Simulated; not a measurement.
Species: Bh. Configuration: [Rn] 5f14 6d5 7s2 (the NIST ground configuration). Calculated with a radial shooting solver on a logarithmic mesh with Libxc functionals: Dirac Kohn-Sham, BLYP, spin-unpolarised, spherical densities, point nucleus; open shells are shared between the two j in proportion to 2j + 1.

Spin-orbit splittings of the eigenvalues, e(l+1/2) - e(l-1/2), with zeta = 2 splitting/(2l+1) and mean radii in bohr:

| shell | occ. | splitting (eV) | zeta (eV) | <r> j=l-1/2 | <r> j=l+1/2 |
|---|---|---|---|---|---|
| 2p | 6 | 8422 | 5615 | 0.03450 | 0.04706 |
| 3p | 6 | 2016 | 1344 | 0.1073 | 0.1297 |
| 3d | 10 | 362.2 | 144.9 | 0.1108 | 0.1171 |
| 4p | 6 | 563.6 | 375.7 | 0.2445 | 0.2860 |
| 4d | 10 | 94.83 | 37.93 | 0.2781 | 0.2894 |
| 4f | 14 | 27.33 | 7.810 | 0.2696 | 0.2749 |
| 5p | 6 | 155.1 | 103.4 | 0.5076 | 0.5920 |
| 5d | 10 | 22.34 | 8.938 | 0.6346 | 0.6614 |
| 5f | 14 | 4.081 | 1.166 | 0.8223 | 0.8447 |
| 6p | 6 | 27.76 | 18.51 | 1.147 | 1.405 |
| 6d | 5 | 1.633 | 0.6533 | 2.103 | 2.324 |

Timing: the calculation behind this took 0.36 s of wall time on one thread of Arm Neoverse N1. The host was shared, so the time is rough.
